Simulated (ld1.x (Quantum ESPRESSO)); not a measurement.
No: variants of one PAW potential

Base potential:

* Element: nobelium
* Generator: ld1.x (Quantum ESPRESSO) 7.5
* Type: PAW
* Functional: PBE
* Relativity: scalar-relativistic
* Frozen core: [Xe] 4f14 5d10 5f14
* Valence charge: 10
* Reference configuration: 6s2 6p6 6d0 7s0 7p0 (charge +2)
* Partial waves: 6s (bound): rcut 2.05, rcutus 2.30 bohr; 7s (bound, empty): rcut 2.05, rcutus 2.30 bohr; 6p (bound): rcut 2.00, rcutus 2.25 bohr; 7p (bound, empty): rcut 2.00, rcutus 2.25 bohr; 6d (bound, empty): rcut 1.75, rcutus 2.25 bohr; 6d channel at -0.55 Ry: rcut 1.75, rcutus 2.25 bohr
* Local potential: all-electron potential smoothed inside 2.25 bohr (lloc = -1)
* Core correction: Bessel-smoothed model core, default radius (core density twice the valence density)
* Augmentation charge: PSQ, inside the norm-conserving radii

Cutoffs, loose and tight: the cutoffs (Ry, on a coarse ladder) from which the occupation-weighted sum of valence levels, in a spherical-Bessel basis at the reference potential, stays within 10 and 1 mRy of its value at 400 Ry. They do not see the model core or the augmentation charge, which bear on the density cutoff. Test errors are all-electron minus pseudo excitation energies from the reference, over the configurations 6s2 6p6 6d0 7s2 7p0; 6s2 6p6 6d0 7s1 7p0; 6s2 6p6 6d0 7s1.5 7p0; 6s2 6p5 6d0 7s2 7p0; 6s2 6p6 6d0 7s1 7p1; 6s2 6p6 6d1 7s1 7p0; 6s2 6p6 6d0 7s0 7p1. A dash means not determined; rows that change the core or the reference have their own tests. The largest error is taken over the tests solved by every variant that gives reliable tests at all: 6s2 6p6 6d0 7s1 7p0; 6s2 6p6 6d0 7s1.5 7p0; 6s2 6p6 6d0 7s2 7p0.

A true bound ghost makes a file unfit for plane-wave use even where its test errors are small: the radial tests pick states by their node count and pass the ghost by. Where a test does run into it, the solver fails or the error is huge.

Cutoffs are not given where the Bessel-basis levels miss the radial ones by over 6 mRy, ghosts where they miss by over 20 mRy; a channel whose overlap is not positive is not tested.

A file whose overlap is not positive is unfit for use, and its test errors describe a broken file.

```tsv
change	outcome	cutoff, loose	cutoff, tight	bound ghosts	largest test error (meV)
base	generated, overlap not positive	–	–	not determined (overlap not positive)	-88
all radii but the core radius scaled by about 0.77 (s 1.76, p 1.74, d 1.74 bohr, rcut 1.58/1.54/1.34); local potential all-electron potential smoothed inside 1.74 bohr (lloc = -1)	failed: new_paw_hamiltonian: negative rho	–	–	–	–
all radii but the core radius scaled by about 0.86 (s 1.98, p 1.94, d 1.94 bohr, rcut 1.76/1.72/1.50); local potential all-electron potential smoothed inside 1.94 bohr (lloc = -1)	failed: new_paw_hamiltonian: negative rho	–	–	–	–
all radii but the core radius scaled by about 0.92 (s 2.12, p 2.08, d 2.08 bohr, rcut 1.90/1.86/1.62); local potential all-electron potential smoothed inside 2.08 bohr (lloc = -1)	failed: new_paw_hamiltonian: negative rho	–	–	–	–
all radii but the core radius scaled by about 1.10 (s 2.54, p 2.48, d 2.48 bohr, rcut 2.26/2.20/1.92); local potential all-electron potential smoothed inside 2.48 bohr (lloc = -1)	generated, overlap not positive	–	–	not determined (overlap not positive)	test run stopped at test 1 of 7 (negative rho)
```

Question: What comes out with this change to the base: all radii but the core radius scaled by about 1.18 (s 2.72, p 2.66, d 2.66 bohr, rcut 2.44/2.38/2.08); local potential all-electron potential smoothed inside 2.66 bohr (lloc = -1)?

Answer: outcome: generated; cutoff, loose: 12 Ry; cutoff, tight: 21 Ry; bound ghosts: s; largest test error (meV): test run stopped at test 2 of 7 (negative rho), 1 before it not solved.

Question: What comes out with this change to the base: all radii but the core radius scaled by about 1.27 (s 2.92, p 2.86, d 2.86 bohr, rcut 2.62/2.54/2.22); local potential all-electron potential smoothed inside 2.86 bohr (lloc = -1)?

Answer: outcome: generated; cutoff, loose: 10 Ry; cutoff, tight: 15 Ry; bound ghosts: none; largest test error (meV): test run stopped at test 1 of 7 (negative rho).

Question: What comes out with this change to the base: all radii but the core radius scaled by about 1.40 (s 3.22, p 3.14, d 3.14 bohr, rcut 2.86/2.80/2.44); local potential all-electron potential smoothed inside 3.14 bohr (lloc = -1)?

Answer: outcome: generated; cutoff, loose: 8 Ry; cutoff, tight: 15 Ry; bound ghosts: none; largest test error (meV): test run stopped at test 1 of 7 (negative rho).

Reading the sweep of the scale of all radii but the core radius (base = 1) (base included, trends over the rows without a ghost): Bound ghosts are found at 1.18. The generation fails at 0.77, 0.86, 0.92.

Run times: 8 timed runs behind this (3 unconverged or failed) lasted 0.23 to 4.1 s of wall time each (median 1.5 s), on one thread (processor not recorded).
